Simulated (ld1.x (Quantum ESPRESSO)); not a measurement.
Fm: ultrasoft pseudisation with PBE, scalar-relativistic reference atom.

```json
{
 "Element": "fermium (Fm)",
 "Generator": "ld1.x (Quantum ESPRESSO) 7.5",
 "Type": "ultrasoft",
 "Functional": "PBE",
 "Relativity": "scalar-relativistic",
 "Frozen core": "[Xe] 4f14 5d10",
 "Valence charge": "22",
 "Reference configuration": "5f12 6s2 6p6 6d0 7s1.75 7p0.25",
 "Partial waves": "6s (bound): rcut 1.60, rcutus 1.90 bohr; 7s (bound): rcut 1.60, rcutus 1.90 bohr; 6p (bound): rcut 2.10, rcutus 2.90 bohr; 7p (bound): rcut 2.10, rcutus 2.90 bohr; 6d (bound, empty): rcut 4.20, rcutus 4.75 bohr; 6d channel at 3.05 Ry: rcut 4.20, rcutus 4.75 bohr; 5f (bound): rcut 1.20, rcutus 1.40 bohr; 5f channel at 0.2 Ry: rcut 1.20, rcutus 1.40 bohr",
 "Local potential": "all-electron potential smoothed inside 3.80 bohr (lloc = -1)",
 "Core correction": "none",
 "Augmentation charge": "PSQ, inside the norm-conserving radii"
}
```

(1) Does this generation succeed?

## Answers

(1) No. ld1.x (Quantum ESPRESSO) 7.5 stopped with "compute_chi: n is too large": near the origin the numerical χ = (ε − T − V_loc)φ did not join its small-r series within 0.05 bohr.

The calculation behind this lasted 0.64 s of wall time on one thread (processor not recorded).
